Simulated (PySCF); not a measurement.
Compound: C4H5NO2S.
SMILES: `c1cc([S@](=O)C)no1`

Torsions of this conformer, `[CH3:1][S@@:2](=[O:3])[c:4]1[cH:5][cH:6][o:7][n:8]1`: C1–S2–C4–C5 -126°.

The closed-shell ground state was solved at several levels (PySCF, density fitting, gas phase, non-relativistic). Geometry: GFN2-xTB, one conformer, isolated molecule.

```json
{"level": "PBE0/pcSseg-1", "basis functions": "168", "HOMO (eV)": "-7.10", "LUMO (eV)": "-1.06", "gap (eV)": "6.04", "dipole (D)": "1.73"}
{"level": "wB97X-D/def2-SVPD", "basis functions": "213", "HOMO (eV)": "-9.08", "LUMO (eV)": "0.60", "gap (eV)": "9.68", "dipole (D)": "1.94"}
```

Question: Estimate the row for PBE0/def2-SVPD, a basis of 213 functions; the other rows only guide the guess.

Answer: HOMO -7.22 eV, LUMO -1.18 eV, gap 6.04 eV, dipole 1.91 D.

Question: How far do the dipole and the HOMO energy spread over the levels?

Answer: The dipole runs from 1.73 to 1.94 D (mean 1.86 D) and the HOMO from -9.08 to -7.10 eV.

Cost: 3 timed runs behind this (inputs of 13 atoms) took 16 to 55 s of wall time each, on one thread of AMD EPYC 9R14 (where recorded). Some hosts were shared, so the times are rough.
